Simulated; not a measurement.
Computed with an electronic-structure code on PBE0-D4/def2-TZVP structures; ΔE is electronic, products minus reactants. CCSD(T)/CBS adds triple-zeta CCSD(T) − MP2 to the extrapolated MP2 energy (def2 sets, frozen cores). Functionals use def2-TZVPP. B3LYP here is the variant with VWN-RPA as its local correlation; programs differ in this. def2 core potentials past Kr. For In outer-core shells are correlated without core-valence functions, which leaves a few kJ/mol of doubt a bond. Each species was taken in one conformer, which may not be the lowest.

`BCB(N)[SiH3]` + `[OH][In]([F])[F]` → `[F][In]([F])[O][SiH3]` + `BCBN`  (cleavage of the Si–B bond)

CCSD(T)/CBS gives -27.2 kcal/mol.

(1) Another level gave -26.0 kcal/mol. Which?
A. BHLYP/def2-TZVPP
B. SCS-MP2/def2-TZVPP
C. r2SCANh/def2-TZVPP
D. B3LYP/def2-TZVPP

Largest T1 diagnostic among the species: 0.018.

Answers

(1) C. r2SCANh -26.0, B3LYP -27.7, SCS-MP2/def2-TZVPP -29.8, BHLYP -31.1 kcal/mol.

From r2SCAN to r2SCAN0 (25 % exact exchange), in def2-TZVPP and without D4, ΔE moves by −1.5 kcal/mol. Leaving LDA and LC-ωPBE aside and taking each functional with its dispersion term where it has one, the values, not all of them listed here, spread over 10.9 kcal/mol, from BHLYP-D4 to revPBE-D4. LDA lies +1.0 kcal/mol from PBE without D4. The D4 term adds +1.4 kcal/mol with B3LYP and +0.8 kcal/mol with PBE0; it sums over pairs of atoms, weighted by their polarisabilities, and B3LYP, whose exchange is more repulsive, gets the larger term.

CCSD(T)/CBS has its own doubt, a few kJ/mol and more with outer-core shells, so smaller differences from it don't rank the levels.

Wall-clock times of runs on species here (5 to 14 atoms): revPBE-D4/def2-TZVPP single point (4 runs), 0.9 to 2.5 s each; LC-wPBE/def2-TZVPP single point (4 runs), 1.2 to 3 s each; PBE0-D4/def2-TZVP relaxation (4 runs), 9.5 to 85 s each; PBE0-D4/def2-TZVP vibrational analysis (4 runs), 32 s to 2.4 min each. They ran on 2 to 4 threads of various Arm Neoverse and Intel Xeon processors. The hosts were shared with other jobs. The program was a development build.
